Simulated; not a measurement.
Species: Hf I. Configuration: [Xe] 4f14 5d2 6s2. All-electron calculation, Dirac Kohn-Sham, LDA (Slater exchange, Perdew-Wang correlation), spin-unpolarised, spherical densities, finite nucleus; open shells are shared between the two j in proportion to 2j + 1; Fermi nuclear charge, rms radius 5.347 fm. Program: a radial shooting solver on a logarithmic mesh with Libxc functionals.

Spin-orbit splittings of the eigenvalues, e(l+1/2) - e(l-1/2), with zeta = 2 splitting/(2l+1) and mean radii in bohr:

shell  occ.  splitting (eV)  zeta (eV)  <r> j=l-1/2  <r> j=l+1/2
2p        6            1190      793.6      0.06614      0.07387
3p        6           255.0      170.0       0.1982       0.2126
3d       10           55.68      22.27       0.1864       0.1908
4p        6           58.59      39.06       0.4747       0.5079
4d       10           10.73      4.293       0.5287       0.5403
4f       14           1.748     0.4993       0.6707       0.6836
5p        6           7.843      5.229        1.266        1.378
5d        2          0.4557     0.1823        2.418        2.547

The calculation behind this took 0.14 s on one thread (processor not recorded).
